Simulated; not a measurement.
**Molecular dynamics of FGeH₇Si**

The input (input.yaml):

```yaml
crystal:
  periodic: [false, false, false]
  atoms:
    - { symbol: Ge, position_ang: [-0.105892, -0.050105, -0.136225] }
    - { symbol: F, position_ang: [0.291475, -0.20198, 1.907954] }
    - { symbol: H, position_ang: [1.364898, 0.434501, -0.217761] }
    - { symbol: H, position_ang: [-0.947955, 0.941976, -0.996906] }
    - { symbol: H, position_ang: [-0.275263, -1.514512, -0.589359] }
    - { symbol: Si, position_ang: [-2.591337, 0.092249, 1.136749] }
    - { symbol: H, position_ang: [-3.150693, -0.651419, -0.050172] }
    - { symbol: H, position_ang: [-3.248119, -0.472099, 2.376745] }
    - { symbol: H, position_ang: [-2.967106, 1.545346, 1.01052] }
    - { symbol: H, position_ang: [-0.855608, -0.123956, 1.740057] }
basis:
  gaussian: { orbitals: def2-SVP }
hamiltonian:
  xc: pbe
  dispersion: d4
md:
  timestep: 0.5
  n_steps: 200
  ensemble: nve
  temperature: 100.0
  initial_velocities: maxwell_boltzmann
  seed: 7602
```

Launched with:

```bash
$ dft run input.yaml --threads 2 --pin off --max-ram 3072MiB --backend cpu --events-out ev --progress --plain --runs-dir out
```

It starts at the highest image of a converged band. Of that band: Neighbouring images differ by up to 1.6 eV, so the band resolves the path poorly. A vibrational analysis at the climbing image gives one clearly imaginary mode, 876i cm⁻¹: a first-order saddle point.

Output, in part (step lines, the closing report, with atoms numbered from 0):

```
md step     0: t =     0.00 fs  T =   100.0 K  F+E_penalty+E_count = -67197.37245062 eV  E_kin = 0.103408 eV  conserved = -67197.26904262 eV  (24 SCF iters)
md step     1: t =     0.50 fs  T =    99.1 K  F+E_penalty+E_count = -67197.37147088 eV  E_kin = 0.102434 eV  conserved = -67197.26903683 eV  (31 SCF iters)
md step     2: t =     1.00 fs  T =    95.9 K  F+E_penalty+E_count = -67197.36819145 eV  E_kin = 0.099178 eV  conserved = -67197.26901342 eV  (31 SCF iters)
md step     3: t =     1.50 fs  T =    90.9 K  F+E_penalty+E_count = -67197.36299053 eV  E_kin = 0.094015 eV  conserved = -67197.26897542 eV  (30 SCF iters)
md step     4: t =     2.00 fs  T =    84.7 K  F+E_penalty+E_count = -67197.35647453 eV  E_kin = 0.087546 eV  conserved = -67197.26892859 eV  (31 SCF iters)
md step     5: t =     2.50 fs  T =    77.9 K  F+E_penalty+E_count = -67197.34938683 eV  E_kin = 0.080506 eV  conserved = -67197.26888062 eV  (31 SCF iters)
md step     6: t =     3.00 fs  T =    71.2 K  F+E_penalty+E_count = -67197.34248653 eV  E_kin = 0.073647 eV  conserved = -67197.26883971 eV  (22 SCF iters)
md step     7: t =     3.50 fs  T =    65.4 K  F+E_penalty+E_count = -67197.33642007 eV  E_kin = 0.067607 eV  conserved = -67197.26881282 eV  (21 SCF iters)
[... lines left out ...]
Total energy: -67199.05256202 eV, -2469.5196325004 hartree
Atom 0 at     0.254891    -0.073407    -0.159766 Å, force    -0.611137    -0.142424    -1.070539 eV/Å
Atom 1 at     0.957141    -0.079885     1.418446 Å, force     0.208595     0.057973     0.946383 eV/Å
Atom 2 at     1.434965    -0.350054    -1.105138 Å, force     0.168070     0.102028    -0.199088 eV/Å
Atom 3 at    -0.466004     1.286503    -0.419044 Å, force     0.176397    -0.103688     0.134126 eV/Å
Atom 4 at    -0.767431    -1.242795    -0.285987 Å, force     0.069885     0.074505     0.183114 eV/Å
Atom 5 at    -3.790283     0.074467     1.498643 Å, force    -0.865107    -0.609161     0.391166 eV/Å
Atom 6 at    -3.173091    -0.117141     0.151634 Å, force     0.384769    -0.282239     0.058002 eV/Å
Atom 7 at    -5.148605     0.600354     1.104530 Å, force    -0.006953     0.105281     0.260544 eV/Å
Atom 8 at    -3.044876     1.082755     2.318126 Å, force     0.079005     0.007873    -0.005048 eV/Å
Atom 9 at    -4.051586    -1.226547     2.348143 Å, force     0.396475     0.789851    -0.698660 eV/Å
Dipole moment:    -0.112541     0.016501    -0.298431 e Å
```

The steps, from the saved trajectory:

```
time (fs)  T (K)  potential energy less start (eV)  conserved less start (meV/atom)
        0    100                             0.000                             0.00
        3     71                             0.030                             0.02
        6     53                             0.049                             0.01
        9     35                             0.068                             0.02
       12     22                             0.081                             0.03
       15     58                             0.043                             0.01
       18     69                             0.033                             0.02
       21     79                             0.022                             0.02
       24    102                            -0.002                             0.01
       27    130                            -0.031                             0.03
       30    220                            -0.124                             0.00
       33    314                            -0.221                             0.03
       36    522                            -0.436                            -0.01
       39    711                            -0.631                             0.01
       42    931                            -0.859                             0.01
       45   1195                            -1.132                            -0.03
       48   1356                            -1.299                            -0.02
       51   1385                            -1.330                            -0.04
       54   1245                            -1.184                             0.01
       57   1176                            -1.112                             0.02
       60   1252                            -1.191                             0.00
       63   1422                            -1.367                             0.01
       66   1627                            -1.580                            -0.05
       69   1657                            -1.610                            -0.01
       72   1635                            -1.588                            -0.01
       75   1555                            -1.505                            -0.01
       78   1442                            -1.388                             0.02
       81   1405                            -1.349                            -0.01
       84   1348                            -1.290                             0.02
       87   1377                            -1.320                             0.02
       90   1486                            -1.434                            -0.02
       93   1565                            -1.515                             0.02
       96   1706                            -1.661                            -0.03
       99   1743                            -1.699                            -0.02
```

The run went to its last step. The conserved energy stayed within 0.052 meV per atom of its start (net change -0.015 meV per atom), so the integration is sound. The kinetic energy rose, since the run started high on the potential surface and went downhill. It ends in pieces (FGeH3 + H4Si), so much of that is their flight and rotation, not heat. A run of 0.1 ps of so small a system gives no equilibrium averages. The orbitals stay closed-shell, which can raise the energy where a bond breaks towards radicals; this wasn't checked here.

Between its relaxed ends the band would form Ge1–Si6, F2–H10 and break Ge1–F2, Si6–H10. These pairs go: Ge1–Si6 2.80 → 4.37 Å, F2–H10 1.16 → 5.22 Å, Ge1–F2 2.09 → 1.73 Å, Si6–H10 1.85 → 1.58 Å. In the last frame they stand as before the step (other bonds may differ from the relaxed reactants and products). It ends as FGeH3 + H4Si. Pairs count as bonded within 1.25 times the sum of covalent radii (0.12 Å more for H–H).

Last frame:

```xyz
10
Properties=species:S:1:pos:R:3
Ge 0.255 -0.073 -0.160
F 0.957 -0.080 1.418
H 1.435 -0.350 -1.105
H -0.466 1.286 -0.419
H -0.767 -1.243 -0.286
Si -3.790 0.074 1.499
H -3.173 -0.117 0.152
H -5.149 0.600 1.105
H -3.045 1.083 2.318
H -4.052 -1.226 2.348
```

Time of the run: 5.1 min on 2 threads of Arm Neoverse V2 (shared host), peak memory 0.14 GiB.
